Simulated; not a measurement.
Values are calculated unless marked as measured or tabulated.
Pu4+, 90 electrons, occupied as [Xe] 4f14 5d10 5f4 6s1.75 6p6 7p0.25 (fractional occupations, a model configuration).

Level of theory: scalar-relativistic Kohn-Sham, SCAN, spin-unpolarised, spherical densities, finite nucleus; meta-GGA in the generalised Kohn-Sham scheme; Fermi nuclear charge, rms radius 5.8948 fm (a radial shooting solver on a logarithmic mesh with Libxc functionals).

Energy parts (Ry):
total: -59100.3870
kinetic: 70046.1938
electron-nucleus: -149803.0090
Hartree: 21637.4763
exchange-correlation: -981.0481

Orbitals (lengths in bohr, moments of r in powers of bohr; r(90%) holds 90 % of the orbital's charge):
orbital  occ.  eigenvalue (Ry)  r(90%)      <r>      <r^2>
1s          2        -8992.655  0.0245  0.01322  0.0002464
2s          2        -1700.855  0.0867  0.05547   0.003667
2p          6        -1403.465  0.0851  0.05199   0.003316
3s          2        -436.1528   0.210   0.1431    0.02346
3p          6        -353.6922   0.221   0.1478    0.02538
3d         10        -284.0995   0.208   0.1347    0.02121
4s          2        -115.6275   0.442   0.3092     0.1078
4p          6        -88.61232   0.481   0.3336     0.1263
4d         10        -62.05038   0.511   0.3460     0.1377
4f         14        -34.30016   0.526   0.3405     0.1354
5s          2        -28.47955   0.901   0.6398     0.4571
5p          6        -20.04417    1.02   0.7193     0.5801
5d         10        -11.25792    1.22   0.8377     0.7960
5f          4         -3.28011    1.90    1.217      1.759
6s       1.75         -6.74680    1.95    1.380      2.120
6p          6         -4.61002    2.35    1.652      3.045
7p       0.25         -1.76038    5.03    3.608      14.39

The highest occupied level is 7p at -23.951 eV. The density falls to 0.001 e/bohr^3 at r = 3.60 bohr. The electron density at the nucleus is 8.022e+06 e/bohr^3 (large components only).

Empty levels of this run are not shown, since the potential may be unsettled where no density lies.

The run behind this took 0.18 s (wall time) on one thread (processor not recorded).
